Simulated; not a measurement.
All-electron atom: Dy in [Xe] 4f10 6s1.5 5f0.5 (fractional occupations, a model configuration). All-electron calculation, scalar-relativistic Kohn-Sham, LDA (Slater exchange, Perdew-Wang correlation), spin-polarised, spherical densities, finite nucleus; open shells are filled with parallel spins first (spin-orbit coupling, left out, can overturn this in heavy ions); Fermi nuclear charge, rms radius 5.2218 fm. Program: a radial shooting solver on a logarithmic mesh with Libxc functionals.

X-ray form factor f0, the Fourier transform of the density (f0(0) = 66):

sin(theta)/lambda (1/angstrom)  f0 (electrons)
0.05                                    64.397
0.1                                     61.707
0.15                                    58.420
0.2                                     54.965
0.25                                    51.492
0.3                                     48.127
0.4                                     42.084
0.5                                     37.078
0.6                                     32.914
0.8                                     26.376
1                                       21.739
1.25                                    18.016
1.5                                     15.639
2                                       12.084

Time and hardware: the run behind this took 0.32 s on one thread (processor not recorded).
